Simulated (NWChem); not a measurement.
|  | SMILES | formula | geometry optimised at |
|---|---|---|---|
| A | [SiH2]1N=CC=N1 | C2H4N2Si | PBE0/def2-SVP |
| B | N#C/C=N\[SiH3] | C2H4N2Si | PBE0/def2-SVP |
| C | C([SiH2]O)(F)=C | C2H5FOSi | B3LYP/6-31G* (spherical d) |
| D | N#C/N=C\[SiH3] | C2H4N2Si | PBE0/def2-SVP |

Question: Rank by dipole moment, lowest first, as NWChem gives it at r2SCAN/def2-TZVP. Flexible species stand in one conformer each, which need not be the lowest.

Answer: C (0.28 D), A (1.07 D), B (2.00 D), D (4.42 D)
